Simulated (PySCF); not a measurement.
Telling settings apart by their effects on B3LYP/pcSseg-1 results

All runs: PySCF with density fitting, gas phase, non-relativistic, closed shells, each molecule at its own PBE0-D3(BJ)/def2-SVP geometry. Shieldings use GIAOs. Starting from B3LYP/pcSseg-1, one thing was changed at a time: the functional to BHandHLYP, the functional to CAM-B3LYP, the functional to WP04, the functional to mPW1PW91.

Changes against B3LYP/pcSseg-1 in 5 molecules:

```
               molecule  changed to  mean 1H shielding (ppm)  HOMO energy (eV)  mean 17O shielding (ppm)  mean 13C shielding (ppm)
         O=C([SiH3])CCF   BHandHLYP                    +0.13             -1.64                     -11.8                      +6.7
         O=C([SiH3])CCF   CAM-B3LYP                    -0.05             -1.61                     -10.8                      +2.4
         O=C([SiH3])CCF        WP04                    +0.44             -1.39                     +48.1                      -6.3
         O=C([SiH3])CCF    mPW1PW91                    -0.09             -0.27                      -4.1                      +5.7
        O=C1C=CC[SiH2]1   BHandHLYP                    +0.08             -1.63                      -1.7                      +4.9
        O=C1C=CC[SiH2]1   CAM-B3LYP                    -0.05             -1.62                      -5.7                      +1.6
        O=C1C=CC[SiH2]1        WP04                    +0.43             -1.39                     +45.5                      -5.4
        O=C1C=CC[SiH2]1    mPW1PW91                    -0.14             -0.29                      -0.7                      +5.0
    O=C[C@@H](F)C[SiH3]   BHandHLYP                    +0.16             -1.76                      -2.4                      +6.7
    O=C[C@@H](F)C[SiH3]   CAM-B3LYP                    -0.03             -1.66                      -6.2                      +2.4
    O=C[C@@H](F)C[SiH3]        WP04                    +0.44             -1.46                     +30.3                      -6.9
    O=C[C@@H](F)C[SiH3]    mPW1PW91                    -0.09             -0.27                      +3.3                      +5.6
C[C@@H]1O[SiH2][C@@H]1F   BHandHLYP                    +0.19             -1.62                     +11.7                      +8.2
C[C@@H]1O[SiH2][C@@H]1F   CAM-B3LYP                    -0.01             -1.63                      +9.0                      +4.2
C[C@@H]1O[SiH2][C@@H]1F        WP04                    +0.47             -1.44                      -9.7                      -7.3
C[C@@H]1O[SiH2][C@@H]1F    mPW1PW91                    -0.06             -0.28                      +7.5                      +6.2
    C[Si@@H]1OC[C@@H]1F   BHandHLYP                    +0.18             -1.63                     +12.7                      +7.7
    C[Si@@H]1OC[C@@H]1F   CAM-B3LYP                    -0.01             -1.65                      +9.2                      +3.8
    C[Si@@H]1OC[C@@H]1F        WP04                    +0.39             -1.43                      -9.4                      -6.9
    C[Si@@H]1OC[C@@H]1F    mPW1PW91                    -0.06             -0.28                      +7.2                      +5.9
```

For `C[Si@@H]1OC[C@H]1F` the B3LYP/pcSseg-1 run gave mean 1H shielding 28.25 ppm, HOMO energy -7.59 eV, mean 17O shielding 285.5 ppm, mean 13C shielding 120.2 ppm. The changed runs lost their labels:

```tsv
run	mean 1H shielding (ppm)	HOMO energy (eV)	mean 17O shielding (ppm)	mean 13C shielding (ppm)
A	28.23	-9.23	294.4	124.0
B	28.42	-9.23	297.7	128.0
C	28.64	-9.04	275.0	113.5
D	28.18	-7.86	292.4	126.1
```

Task: Which run belongs to which change?

Result: A: CAM-B3LYP; B: BHandHLYP; C: WP04; D: mPW1PW91.

```tsv
run	change of mean 1H shielding (ppm), here / mean of the others	change of HOMO energy (eV), here / mean of the others	change of mean 17O shielding (ppm), here / mean of the others	change of mean 13C shielding (ppm), here / mean of the others	next best match
A	-0.02 / -0.03	-1.64 / -1.63	+8.9 / -0.9	+3.8 / +2.9	BHandHLYP
B	+0.17 / +0.15	-1.64 / -1.66	+12.2 / +1.7	+7.8 / +6.8	CAM-B3LYP
C	+0.39 / +0.43	-1.45 / -1.42	-10.5 / +21.0	-6.7 / -6.6	CAM-B3LYP
D	-0.07 / -0.09	-0.27 / -0.28	+6.9 / +2.6	+5.9 / +5.7	WP04
```

Each run is given to the change whose mean effect on the other molecules lies nearest, every quantity measured in units of its scatter between molecules.

Task: Would one quantity have been enough? Give each run to the change with the nearest mean effect on that quantity alone.

Result: mean 1H shielding: 4 of 4 runs rightly; mean 13C shielding: 4 of 4 runs rightly; HOMO energy: 3 of 4 runs rightly; mean 17O shielding: 1 of 4 runs rightly.

Only sets that this rule tells apart clearly are shown.

Wall time of the runs with 12 to 13 atoms in the input: BHandHLYP/pcSseg-1 NMR shielding (6 runs), 9.2 to 20 s each; mPW1PW91/pcSseg-1 NMR shielding (6 runs), 9.4 to 21 s each; WP04/pcSseg-1 NMR shielding (6 runs), 10 to 23 s each; B3LYP/pcSseg-1 NMR shielding (6 runs), 9.7 to 22 s each; CAM-B3LYP/pcSseg-1 NMR shielding (6 runs), 13 to 30 s each. They ran on one thread of Arm Neoverse N1 or Arm Neoverse V1. This isn't a like-for-like benchmark. The hosts were shared with other jobs, which can slow a run.
